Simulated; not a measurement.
All-electron atom: V+ in [Ar] 3d4 (the NIST ground configuration).

Calculated with a radial shooting solver on a logarithmic mesh with Libxc functionals: scalar-relativistic Kohn-Sham, exchange-only r2SCAN, spin-polarised, spherical densities, finite nucleus; open shells are filled with parallel spins first; meta-GGA in the generalised Kohn-Sham scheme; Fermi nuclear charge, rms radius 3.6002 fm.

Energy parts (eV):
part                  energy
total             -25799.907
kinetic            26061.983
electron-nucleus  -61393.466
Hartree            10743.883
exchange           -1212.306

Orbitals (lengths in bohr, moments of r in powers of bohr; r(max) is where P^2 peaks):
orbital  occ.  eigenvalue (eV)       <r^4>   r(max)      <r>     <r^2>
1s up       1        -5388.123  0.00009100  0.04350  0.06645  0.005940
1s down     1        -5388.180  0.00009100  0.04350  0.06645  0.005940
2s up       1        -612.2627     0.02207   0.2553   0.3076    0.1119
2s down     1        -610.7317     0.02184   0.2551   0.3070    0.1114
2p up       3        -509.7607     0.01766   0.2082   0.2741   0.09258
2p down     3        -508.5963     0.01742   0.2080   0.2734   0.09205
3s up       1         -76.6630       1.822   0.8225   0.9570     1.057
3s down     1         -71.7694       1.832   0.8224   0.9579     1.060
3p up       3         -49.2873       2.793   0.8514    1.032     1.256
3p down     3         -44.3328       2.793   0.8517    1.031     1.255
3d up       4          -9.1329       27.61   0.9254    1.527     3.141
4s up       0          -9.1604       216.7    2.703    3.190     11.63
4p up       0          -5.3691       624.0    3.426    4.108     19.43

The highest occupied level is 3d up at -9.133 eV. The configuration is held as typed, so some empty levels lie below it. Spin moment in Bohr magnetons: 4.

The run behind this took 0.15 s on one thread (processor not recorded).
